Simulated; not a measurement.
A geometry optimisation was started from the structure below. Al(Me)2(OSiH3), start shape: T-shaped, trans C/O.

```xyz
14

Al    -0.6571    -0.0239    -0.5023
C      1.3354    -0.0239    -0.5023
H      1.7505    -0.9427    -0.0751
H      1.7395     0.8070     0.0802
H      1.7457     0.0535    -1.5137
C     -0.6571    -0.0239    -2.4954
H     -0.6515    -1.0466    -2.8854
H      0.2145     0.4832    -2.9165
H     -1.5310     0.4812    -2.9129
O     -0.6571    -0.0239     1.1862
Si    -0.6581     0.0490     2.8090
H     -1.5368     1.1558     3.1977
H      0.7250     0.2880     3.2283
H     -1.1618    -1.2330     3.3021
```
Charge 0, spin multiplicity 1.

Task: What does the optimisation end at, by PBE0/def2-TZVP, restricted as run?

Result: After 43 energy evaluations the energy has fallen by 48.7 kcal/mol and the intended bonds are there, in a shape that is trigonal planar. The end point (C1): not proven a minimum (small imaginary modes left: 16i cm⁻¹).

Final distances Al1–C2 1.948 Å, Al1–C6 1.947 Å, Al1–O10 1.694 Å; angles at Al1 118, 118, 125°.

Bonds are judged by distance (1.2 times the sum of covalent radii, 1.32 for bridging hydrogen, 1.5 where pieces are held stiffly; atoms across a flat four-ring of two O, N, S or halogen bridges, and doubly bridged s-block atoms, are not joined).
